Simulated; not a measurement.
`O[SiH](Cl)CF` + NH₃ → `N[SiH](O)Cl` + `CF`  (ligand exchange at the Si–C bond)

Program: an electronic-structure code. Geometries: PBE0-D4/def2-TZVP. ΔE: electronic, gas phase. CCSD(T)/CBS adds triple-zeta CCSD(T) − MP2 to the extrapolated MP2 energy (def2 sets, frozen cores). This one scheme is used for every species. DFT in def2-TZVPP. Each species was taken in one conformer, which may not be the lowest.

```
        level  ΔE (kJ/mol)
    r2SCAN-D4        -84.5
MP2/CBS(def2)        -90.5
```

(1) What does CCSD(T)/CBS give? (An estimate is asked.)

Largest T1 diagnostic among the species: 0.011.

Results:

(1) The program gave: -86.5 kJ/mol. The listed levels differ from it by 2.0, -4.0 kJ/mol.

From PBE to PBE0 (25 % exact exchange), in def2-TZVPP and without D4, ΔE moves by −5.9 kJ/mol. In def2-TZVPP, CCSD(T) changes the Hartree–Fock value by +13.2 kJ/mol (the triples alone add +1.9 kJ/mol) and MP2 changes it by +9.2 kJ/mol.

CCSD(T)/CBS has its own doubt, a few kJ/mol and more with outer-core shells, so smaller differences from it don't rank the levels.

Wall-clock times of runs on species here (4 to 9 atoms): PBE0-D4/def2-TZVPP single point (4 runs), 0.46 to 4.1 s each; CCSD(T)/def2-TZVPP single point (4 runs), 1.5 s to 2.2 min each. They ran on 2 to 4 threads of AMD EPYC 7R13 or Arm Neoverse V1 (where recorded). Some hosts were shared, and the program was a development build.
